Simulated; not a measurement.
Gas-phase electronic energies from the program, PBE0-D4/def2-TZVP geometries. CCSD(T)/CBS is the MP2 limit (def2-TZVPP, def2-QZVPP) plus CCSD(T) − MP2 in def2-TZVPP, frozen cores. Functionals use def2-TZVPP. Elements past krypton have def2 core potentials. For Ga, Ge, Te outer-core shells are correlated without core-valence functions, which leaves a few kJ/mol of doubt a bond. Scalar relativity is left out up to krypton. Each species was taken in one conformer, which may not be the lowest.

Reaction (ligand exchange at a Ga–C bond): `BN[CH2][GaH2]` + `[GeH3][TeH]` → `[GaH2][Te][GeH3]` + `BNC`

`BN[CH2][GaH2]`:

Cartesian coordinates in Å:
```
B -0.289 -1.719 1.017
N 0.333 -0.862 0.127
C -0.296 0.145 -0.704
Ga 0.345 2.003 -0.402
H 0.384 -2.481 1.650
H -1.482 -1.670 1.131
H 1.339 -0.891 0.050
H -0.177 -0.092 -1.770
H -1.374 0.120 -0.518
H 1.654 2.230 0.440
H -0.437 3.218 -1.020
```

`[GeH3][TeH]`:

Cartesian coordinates in Å:
```
Ge 0.617 -0.084 -0.237
Te -1.244 -0.040 1.517
H 0.825 1.312 -0.841
H 1.876 -0.526 0.521
H 0.287 -1.091 -1.348
H -2.362 0.430 0.387
```

`[GaH2][Te][GeH3]`:

Z-matrix (Å, degrees):
```
Ge
Te 1 2.563
H 1 1.536 2 108.8
H 1 1.535 2 109.1 3 -120.4
H 1 1.536 2 109.1 3 119.2
Ga 2 2.511 1 94.9 3 123.5
H 6 1.563 2 116.1 1 179.8
H 6 1.563 2 118.2 1 -0.3
```

`BNC`:

Cartesian coordinates in Å:
```
B 0.068 0.980 1.009
N -0.503 0.122 0.087
C 0.188 -0.790 -0.794
H 1.261 1.000 1.120
H -0.647 1.678 1.668
H -1.507 0.103 -0.010
H 1.260 -0.704 -0.622
H -0.108 -1.828 -0.611
H -0.012 -0.562 -1.846
```

**Question.** Is it downhill or uphill in electronic energy at CCSD(T)/CBS, and by how much? (Estimate.)

**Answer.** Computed: Downhill: ΔE = -154.3 kJ/mol.

**Question.** What do these levels give: revPBE-D4, B97M-V, MP2/def2-SVP, CCSD(T)/def2-TZVPP, SCS-MP2/def2-QZVPP, CCSD/CBS(def2)? (Best estimate.)

**Answer.** Computed: revPBE-D4 -147.0, B97M-V -148.5, MP2/def2-SVP -159.6, CCSD(T)/def2-TZVPP -151.0, SCS-MP2/def2-QZVPP -155.4, CCSD/CBS(def2) -153.6 kJ/mol.

**Question.** What do rigid-rotor, harmonic-oscillator terms from PBE0-D4/def2-TZVP frequencies (298.15 K, 1 bar) make of the CCSD(T)/CBS value? (An estimate is asked.)

**Answer.** The program gave: ΔZPE = +14.3 kJ/mol, ΔH = -140.1 kJ/mol, ΔS = 0 J/(mol·K), ΔG = -140.2 kJ/mol. Modes under 50 cm⁻¹ make the entropy rough.

Largest T1 diagnostic among the species: 0.013.

In def2-TZVPP, CCSD(T) changes the Hartree–Fock value by +11.1 kJ/mol (the triples alone add −0.7 kJ/mol) and MP2 changes it by +4.0 kJ/mol. From PBE to PBE0 (25 % exact exchange), in def2-TZVPP and without D4, ΔE moves by −4.4 kJ/mol.

Wall-clock times of runs on species here (6 to 11 atoms): revPBE-D4/def2-TZVPP single point (4 runs), 0.75 to 2.3 s each; PBE0-D4/def2-TZVPP single point (4 runs), 0.85 to 3.1 s each; CCSD(T)/def2-SVP single point (4 runs), 0.6 to 9.5 s each; MP2/def2-QZVPP single point (4 runs), 4.6 to 25 s each; PBE0-D4/def2-TZVP relaxation (4 runs), 4.7 to 43 s each; CCSD(T)/def2-TZVPP single point (4 runs), 10 s to 2.8 min each. They ran on 2 to 4 threads of Arm Neoverse V2 (where recorded). Some hosts were shared, so the times are rough. The program was a development build.
